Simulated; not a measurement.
Correlation energies from several functionals, in hartree. Species: B3+ [He]; Lr+ [Rn] 5f14 7s2. Method: non-relativistic Kohn-Sham, r2SCAN, spin-polarised, spherical densities, point nucleus; meta-GGA in the generalised Kohn-Sham scheme; computed with a radial shooting solver on a logarithmic mesh with Libxc functionals. Every spin shell is full or empty, so the densities are truly spherical. Functionals are evaluated on that one density, not self-consistently.

| functional | B3+ | Lr+ |
|---|---|---|
| PW92 | -0.16270 | -11.049 |
| PZ | -0.16201 | -11.064 |
| Wigner | -0.10596 | -5.5403 |
| Chachiyo | -0.15956 | -10.939 |
| PW91 | -0.055411 | -7.1206 |
| AM05 | -0.14183 | -10.468 |
| TPSS | -0.047511 | -6.6560 |
| B95 | -0.060327 | -8.3360 |
| Tao-Mo | -0.032287 | -6.5401 |

Run times: of two timed runs behind this, the shorter took 0.11 s of wall time and the longer 0.47 s, on one thread (processor not recorded).
